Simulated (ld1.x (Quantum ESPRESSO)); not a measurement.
**P (Z = 15): ultrasoft pseudisation with LDA (PZ), scalar-relativistic reference atom.**

The input file (ld1.x (Quantum ESPRESSO) 7.5):

```
&input
   title='P', zed=15., rel=1, dft='PZ', iswitch=3,
   config='[Ne] 3s1.5 3p3.5 3d-2',
   nld=3, rlderiv=1.55, eminld=-3.0, emaxld=5.0, deld=0.02
 /
 &inputp
   pseudotype=3, tm=.true., lloc=-2, rcloc=1.05,
   nlcc=.true.,
   which_augfun='PSQ', rmatch_augfun_nc=.true.,
   file_pseudopw='P.UPF', file_wfcaegen='ae.wfc', file_wfcncgen='nc.wfc', file_beta='beta', file_chi='chi', file_wfcusgen='us.wfc'
 /
6
3S  1  0   1.50   0.00  1.25  1.35  0.0
3S  1  0   0.00  -0.15  1.25  1.35  0.0
3P  2  1   3.50   0.00  1.10  1.35  0.0
3P  2  1   0.00   0.15  1.10  1.35  0.0
3D  3  2  -2.00  -0.10  1.25  1.40  0.0
3D  3  2  -2.00   2.35  1.25  1.40  0.0
 &test
   configts(1)='3s1.5 3p3.5'
 /
```

Command:

```bash
ld1.x < P.in > P.out
```

Resulting log (shortened: banner, matrices, multipoles, cross overlaps and the repeated all-electron block are left out):

```
Program LD1 v.7.5
     --------------------------- All-electron run ----------------------------

     P
     scalar relativistic calculation

     atomic number is 15.00
     dft =PZ   lsd =0 sic =0 latt =0  beta=0.20 tr2=1.0E-14
     Exchange-correlation= PZ
                           (   1   1   0   0   0   0   0)
     mesh =1147 r(mesh) = 101.18493 a.u. xmin = -7.00 dx = 0.01250
     1 Ry =  13.60569312 eV, c = 137.03599908

     n l     nl                  e(Ry)          e(Ha)          e(eV)
     1 0     1S 1( 2.00)      -152.6451       -76.3225     -2076.8421
     2 0     2S 1( 2.00)       -12.7812        -6.3906      -173.8976
     2 1     2P 1( 6.00)        -9.2065        -4.6033      -125.2610
     3 0     3S 1( 1.50)        -1.0571        -0.5286       -14.3830
     3 1     3P 1( 3.50)        -0.4326        -0.2163        -5.8861

     final scf error:  3.5E-16 reached in  26 iterations

     Etot =    -681.263175 Ry,    -340.631587 Ha,   -9269.057694 eV

     Ekin =     682.783560 Ry,     341.391780 Ha,    9289.743583 eV
     Encl =   -1626.521781 Ry,    -813.260891 Ha,  -22129.956212 eV
     Eh   =     306.104022 Ry,     153.052011 Ha,    4164.757383 eV
     Exc  =     -43.628975 Ry,     -21.814488 Ha,    -593.602448 eV

     normalization and overlap integrals

     s(1S/1S) =  1.000000  <r> =   0.1039  <r2> =    0.0145  r(max) =   0.0675
     s(2S/2S) =  1.000000  <r> =   0.5219  <r2> =    0.3250  r(max) =   0.4187
     s(2P/2P) =  1.000000  <r> =   0.4862  <r2> =    0.2970  r(max) =   0.3515
     s(3S/3S) =  1.000000  <r> =   1.8829  <r2> =    4.1346  r(max) =   1.5557
     s(3P/3P) =  1.000000  <r> =   2.3439  <r2> =    6.6146  r(max) =   1.8075

     ------------------------ End of All-electron run ------------------------

     --------------------- Generating US pseudopotential ---------------------

      Generating local potential from pseudized AE potential:
      Matching radius rcloc =   1.0500
      Enforcing V''(0)=0 (lloc=-2)

      Local pseudo, rcloc= 1.043 Estimated cut-off energy=    28.18 Ry

      Computing core charge for nlcc:

       r > 0.99 : true rho core
       r < 0.99 : rho core = a sin(br)/r    a=   4.09  b=   2.73

      Integrated core pseudo-charge :   1.90
      Wfc-us  3S rcutus= 1.339  Estimated cut-off energy=    23.44 Ry
      Wfc-us  3S rcutus= 1.339  Estimated cut-off energy=    24.59 Ry
      Wfc-us  3P rcutus= 1.339  Estimated cut-off energy=    39.58 Ry
      Wfc-us  3P rcutus= 1.339  Estimated cut-off energy=    40.31 Ry
      Wfc-us  3D rcutus= 1.408  Estimated cut-off energy=    53.14 Ry
      Wfc-us  3D rcutus= 1.408  Estimated cut-off energy=    57.13 Ry

     Q pseudized with Bessel functions
     Expected ecutrho=     268.0670 due to l1=  1   l2=  2

     ------------------- End of pseudopotential generation -------------------

     Computing logarithmic derivative in   1.54607
     Computing logarithmic derivative in   1.54607
     Computing the partial wave expansion
     R is outside the sphere for l=    0 j= 0.00
     R is outside the sphere for l=    0 j= 0.00
     R is outside the sphere for l=    1 j= 0.00
     R is outside the sphere for l=    1 j= 0.00
     R is outside the sphere for l=    2 j= 0.00
     R is outside the sphere for l=    2 j= 0.00

     ---------------------- Testing the pseudopotential ----------------------

     P
     scalar relativistic calculation

     atomic number is 15.00   valence charge is  5.00
     dft =PZ   lsd =0 sic =0 latt =0  beta=0.20 tr2=1.0E-14
     mesh =1147 r(mesh) = 101.18493 xmin = -7.00 dx = 0.01250

     n l     nl             e AE (Ry)        e PS (Ry)    De AE-PS (Ry)
     1 0     3S   1( 1.50)       -1.05713       -1.05714        0.00001
     2 1     3P   1( 3.50)       -0.43262       -0.43262       -0.00000

     eps = 9.5E-17  iter =  4

     Etot =    -681.263175 Ry,    -340.631587 Ha,   -9269.057694 eV
     Etotps =   -14.833458 Ry,      -7.416729 Ha,    -201.819478 eV

     Ekin =       4.778150 Ry,       2.389075 Ha,      65.010038 eV
     Encl =     -27.497067 Ry,     -13.748534 Ha,    -374.116659 eV
     Ehrt =      10.310392 Ry,       5.155196 Ha,     140.280023 eV
     Ecxc =      -5.471893 Ry,      -2.735946 Ha,     -74.448893 eV
     (Ecc =      -2.188804 Ry,      -1.094402 Ha,     -29.780202 eV)
     Epseu=       3.046961 Ry,       1.523480 Ha,      41.456012 eV

     ---------------------- End of pseudopotential test ----------------------
```

Generation and configuration tests took about 2.2 s on one core of a shared server CPU.
